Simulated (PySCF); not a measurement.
Cu(IMe)(CF3), C₆H₈CuF₃N₂ (singlet state).
Bonds: Cu1–C2, Cu1–C17, C2–N3, C2–N7, N3–C4, N3–C5, C5–C6, C6–N7, N7–C8, C17–F18, C17–F19, C17–F20. Hydrogens: H9, H10, H11 on C4; H12 on C5; H13 on C6; H14, H15, H16 on C8.

The closed-shell ground state was solved at several levels (PySCF, density fitting, gas phase, non-relativistic). Isolated species at its PBE0-D3(BJ)/def2-SVP geometry, gas phase.

```
                          level  basis functions  HOMO (eV)  LUMO (eV)  gap (eV)  dipole (D)
  PBE/pcSseg-1 (pcSseg-2 on Cu)              300      -4.57      -1.41      3.16       10.77
B3LYP/pcSseg-1 (pcSseg-2 on Cu)              300      -5.68      -0.71      4.97       11.35
              wB97X-D/def2-SVPD              327      -7.93       0.87      8.80       11.71
```

(1) What might PBE0/pcSseg-1 (pcSseg-2 on Cu) (300 basis functions) give for the same quantities?

(2) Over all these levels, which gives the widest orbital gap and which the narrowest?

(3) In the pcSseg-1 (pcSseg-2 on Cu) basis, how does the gap go with the fixed share of exact exchange?

(4) How far do the dipole and the HOMO energy spread over the levels?

## Answers

(1) HOMO -5.86 eV, LUMO -0.49 eV, gap 5.37 eV, dipole 11.41 D.

(2) wB97X-D/def2-SVPD (range-separated hybrid) has the widest, 8.80 eV, and PBE/pcSseg-1 (pcSseg-2 on Cu) (GGA) the narrowest, 3.16 eV. Functional and basis both differ between the two, so the spread mixes both effects.

(3) PBE (0 %) 3.16 eV; B3LYP (20 %) 4.97 eV; PBE0 (25 %) 5.37 eV. Each rise in the share widens the gap here.

(4) The dipole runs from 10.77 to 11.71 D (mean 11.31 D) and the HOMO from -7.93 to -4.57 eV.

Wall time of the runs with 20 atoms in the input: B3LYP/pcSseg-1 Cu:pcSseg-2 NMR shielding, 98 s; PBE0/pcSseg-1 Cu:pcSseg-2 NMR shielding, 2.6 min; PBE/pcSseg-1 Cu:pcSseg-2 NMR shielding, 2.9 min; TDDFT wB97X-D/def2-SVPD, 5.6 min. They ran on one thread of Arm Neoverse V1. The times give a sense of scale, and aren't a controlled comparison. The hosts were shared, so the times are rough.
